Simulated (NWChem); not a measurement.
```csv
,SMILES,formula,geometry optimised at
A,[SiH3][Be][SeH],BeSiH4Se,PBE0/def2-SVP
B,[AlH2][SiH3],AlSiH5,PBE-D3(BJ)/def2-SVP
C,[F][La]([Br])[Br],LaBr2F,PBE0/def2-SVP
D,[GaH2][Br],GaH2Br,PBE0/def2-SVP
```

Problem. Rank by dipole moment, lowest first, as NWChem gives it at PBE/def2-TZVP; def2 core potentials past Kr. Flexible species stand in one conformer each, which need not be the lowest.

Solution. B (0.22 D), A (0.62 D), C (1.07 D), D (1.69 D)
